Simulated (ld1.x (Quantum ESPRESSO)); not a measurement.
# plutonium: what ld1.x (Quantum ESPRESSO) 7.5 does with a changed input

Command:

```bash
ld1.x < Pu.in > Pu.out
```

Input:

```
&input
   title='Pu', zed=94., rel=1, dft='PZ', iswitch=3,
   config='[Rn] 5f6 6d1 7s1 7p0',
   nld=4, rlderiv=5.10, eminld=-6.0, emaxld=5.0, deld=0.02
 /
 &inputp
   pseudotype=3, lpaw=.true., tm=.true., lloc=-2, rcloc=4.40,
   nlcc=.true., new_core_ps=.true.,
   which_augfun='PSQ', rmatch_augfun_nc=.true.,
   file_wfcaegen='ae.wfc', file_wfcncgen='nc.wfc', file_beta='beta', file_chi='chi', file_wfcusgen='us.wfc'
 /
8
6S  1  0   2.00   0.00  2.05  2.30  0.0
7S  2  0   1.00   0.00  2.05  2.30  0.0
6P  2  1   6.00   0.00  2.35  2.95  0.0
7P  3  1   0.00   0.00  2.35  2.95  0.0
6D  3  2   1.00   0.00  4.05  4.70  0.0
6D  3  2   0.00   1.25  4.05  4.70  0.0
5F  4  3   6.00   0.00  0.90  1.05  0.0
5F  4  3   0.00   2.75  0.90  1.05  0.0
 &test
   configts(1)='5f6 6s2 6p6 6d1 7s1 7p0'
 /
```

This is an input that runs to its end, with one change: file_pseudopw left out.

How does the run end?

The program runs through. The occupied levels of the test differ from the all-electron ones by at most 0.00001 Ry (unchanged input: 0.00001 Ry). No file is written.

```
     eps = 4.4E-15  iter =  6

     Etot =  -59112.723689 Ry,  -29556.361845 Ha, -804269.578184 eV
     Etotps = -1070.434954 Ry,    -535.217477 Ha,  -14564.009489 eV

     Ekin =     297.244672 Ry,     148.622336 Ha,    4044.219784 eV
     Encl =    -544.141488 Ry,    -272.070744 Ha,   -7403.422101 eV
     Ehrt =     129.352312 Ry,      64.676156 Ha,    1759.927860 eV
     Ecxc =    -952.890449 Ry,    -476.445225 Ha,  -12964.735033 eV
     (Ecc =     -89.956049 Ry,     -44.978024 Ha,   -1223.914395 eV)

     ---------------------- End of pseudopotential test ----------------------
```

Timing: of two timed runs behind this, the shorter needed 1.6 s of wall time and the longer 3.6 s, on one thread (processor not recorded).
